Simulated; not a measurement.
Pt I, configuration [Xe] 4f14 5d7 6s1 6d2 (not the ground configuration).

Method: scalar-relativistic Kohn-Sham, PBEsol, spin-polarised, spherical densities, finite nucleus; open shells are filled with parallel spins first (spin-orbit coupling, left out, can overturn this in heavy ions); Fermi nuclear charge, rms radius 5.427 fm; computed with a radial shooting solver on a logarithmic mesh with Libxc functionals.

Energy parts (hartree):
| part | energy |
|---|---|
| total | -18403.7081 |
| kinetic | 20513.0329 |
| electron-nucleus | -45687.6046 |
| Hartree | 7119.3061 |
| exchange-correlation | -348.4426 |

Orbitals (lengths in bohr, moments of r in powers of bohr; <r^-3> diverges for s and p1/2; r(90%) holds 90 % of the orbital's charge):
[
 {"orbital": "1s up", "occ.": "1", "eigenvalue (hartree)": "-2880.561", "<1/r>": "93.88", "<r^-3>": "-", "<r^4>": "4.525e-07", "r(90%)": "0.0313"},
 {"orbital": "1s down", "occ.": "1", "eigenvalue (hartree)": "-2880.560", "<1/r>": "93.88", "<r^-3>": "-", "<r^4>": "4.525e-07", "r(90%)": "0.0313"},
 {"orbital": "2s up", "occ.": "1", "eigenvalue (hartree)": "-506.5615", "<1/r>": "22.01", "<r^-3>": "-", "<r^4>": "0.00006665", "r(90%)": "0.112"},
 {"orbital": "2s down", "occ.": "1", "eigenvalue (hartree)": "-506.5531", "<1/r>": "22.01", "<r^-3>": "-", "<r^4>": "0.00006665", "r(90%)": "0.112"},
 {"orbital": "2p up", "occ.": "3", "eigenvalue (hartree)": "-439.2898", "<1/r>": "19.66", "<r^-3>": "24220", "<r^4>": "0.00005367", "r(90%)": "0.106"},
 {"orbital": "2p down", "occ.": "3", "eigenvalue (hartree)": "-439.2828", "<1/r>": "19.66", "<r^-3>": "24220", "<r^4>": "0.00005367", "r(90%)": "0.106"},
 {"orbital": "3s up", "occ.": "1", "eigenvalue (hartree)": "-119.4141", "<1/r>": "8.157", "<r^-3>": "-", "<r^4>": "0.002418", "r(90%)": "0.275"},
 {"orbital": "3s down", "occ.": "1", "eigenvalue (hartree)": "-119.4102", "<1/r>": "8.157", "<r^-3>": "-", "<r^4>": "0.002418", "r(90%)": "0.275"},
 {"orbital": "3p up", "occ.": "3", "eigenvalue (hartree)": "-99.81370", "<1/r>": "7.463", "<r^-3>": "5513", "<r^4>": "0.002644", "r(90%)": "0.281"},
 {"orbital": "3p down", "occ.": "3", "eigenvalue (hartree)": "-99.80953", "<1/r>": "7.463", "<r^-3>": "5513", "<r^4>": "0.002643", "r(90%)": "0.281"},
 {"orbital": "3d up", "occ.": "5", "eigenvalue (hartree)": "-78.50808", "<1/r>": "7.031", "<r^-3>": "690.0", "<r^4>": "0.002033", "r(90%)": "0.264"},
 {"orbital": "3d down", "occ.": "5", "eigenvalue (hartree)": "-78.50171", "<1/r>": "7.031", "<r^-3>": "690.0", "<r^4>": "0.002033", "r(90%)": "0.264"},
 {"orbital": "4s up", "occ.": "1", "eigenvalue (hartree)": "-26.09123", "<1/r>": "3.492", "<r^-3>": "-", "<r^4>": "0.05474", "r(90%)": "0.595"},
 {"orbital": "4s down", "occ.": "1", "eigenvalue (hartree)": "-26.08255", "<1/r>": "3.491", "<r^-3>": "-", "<r^4>": "0.05472", "r(90%)": "0.595"},
 {"orbital": "4p up", "occ.": "3", "eigenvalue (hartree)": "-19.65975", "<1/r>": "3.157", "<r^-3>": "1318", "<r^4>": "0.07314", "r(90%)": "0.641"},
 {"orbital": "4p down", "occ.": "3", "eigenvalue (hartree)": "-19.65131", "<1/r>": "3.157", "<r^-3>": "1318", "<r^4>": "0.07308", "r(90%)": "0.641"},
 {"orbital": "4d up", "occ.": "5", "eigenvalue (hartree)": "-11.83852", "<1/r>": "2.826", "<r^-3>": "143.6", "<r^4>": "0.1025", "r(90%)": "0.700"},
 {"orbital": "4d down", "occ.": "5", "eigenvalue (hartree)": "-11.82859", "<1/r>": "2.826", "<r^-3>": "143.7", "<r^4>": "0.1022", "r(90%)": "0.699"},
 {"orbital": "4f up", "occ.": "7", "eigenvalue (hartree)": "-3.14706", "<1/r>": "2.388", "<r^-3>": "27.12", "<r^4>": "0.2220", "r(90%)": "0.834"},
 {"orbital": "4f down", "occ.": "7", "eigenvalue (hartree)": "-3.13259", "<1/r>": "2.393", "<r^-3>": "27.21", "<r^4>": "0.2170", "r(90%)": "0.831"},
 {"orbital": "5s up", "occ.": "1", "eigenvalue (hartree)": "-4.32290", "<1/r>": "1.420", "<r^-3>": "-", "<r^4>": "1.495", "r(90%)": "1.36"},
 {"orbital": "5s down", "occ.": "1", "eigenvalue (hartree)": "-4.26453", "<1/r>": "1.427", "<r^-3>": "-", "<r^4>": "1.470", "r(90%)": "1.35"},
 {"orbital": "5p up", "occ.": "3", "eigenvalue (hartree)": "-2.63489", "<1/r>": "1.207", "<r^-3>": "218.6", "<r^4>": "2.785", "r(90%)": "1.59"},
 {"orbital": "5p down", "occ.": "3", "eigenvalue (hartree)": "-2.56207", "<1/r>": "1.215", "<r^-3>": "222.3", "<r^4>": "2.725", "r(90%)": "1.58"},
 {"orbital": "5d up", "occ.": "5", "eigenvalue (hartree)": "-0.74405", "<1/r>": "0.8543", "<r^-3>": "13.57", "<r^4>": "12.79", "r(90%)": "2.33"},
 {"orbital": "5d down", "occ.": "2", "eigenvalue (hartree)": "-0.65221", "<1/r>": "0.8590", "<r^-3>": "13.84", "<r^4>": "13.13", "r(90%)": "2.33"},
 {"orbital": "6s up", "occ.": "1", "eigenvalue (hartree)": "-0.56535", "<1/r>": "0.5204", "<r^-3>": "-", "<r^4>": "69.44", "r(90%)": "3.55"},
 {"orbital": "6s down", "occ.": "0", "eigenvalue (hartree)": "-0.48150", "<1/r>": "0.5064", "<r^-3>": "-", "<r^4>": "78.23", "r(90%)": "3.68"},
 {"orbital": "6p up", "occ.": "0", "eigenvalue (hartree)": "-0.27044", "<1/r>": "0.3907", "<r^-3>": "21.47", "<r^4>": "235.8", "r(90%)": "4.85"},
 {"orbital": "6p down", "occ.": "0", "eigenvalue (hartree)": "-0.20707", "<1/r>": "0.3754", "<r^-3>": "18.78", "<r^4>": "238.0", "r(90%)": "4.91"},
 {"orbital": "6d up", "occ.": "2", "eigenvalue (hartree)": "-0.04901", "<1/r>": "0.1848", "<r^-3>": "0.4609", "<r^4>": "4083", "r(90%)": "9.87"},
 {"orbital": "7s up", "occ.": "0", "eigenvalue (hartree)": "-0.09974", "<1/r>": "0.1921", "<r^-3>": "-", "<r^4>": "3038", "r(90%)": "9.13"}
]

The highest occupied level is 6d up at -1.334 eV. The configuration is held as typed, so some empty levels lie below it. Spin moment in Bohr magnetons: 6. The electron density at the nucleus is 2.114e+06 e/bohr^3 (large components only).

Timing: the run behind this took 0.44 s on one thread (processor not recorded).
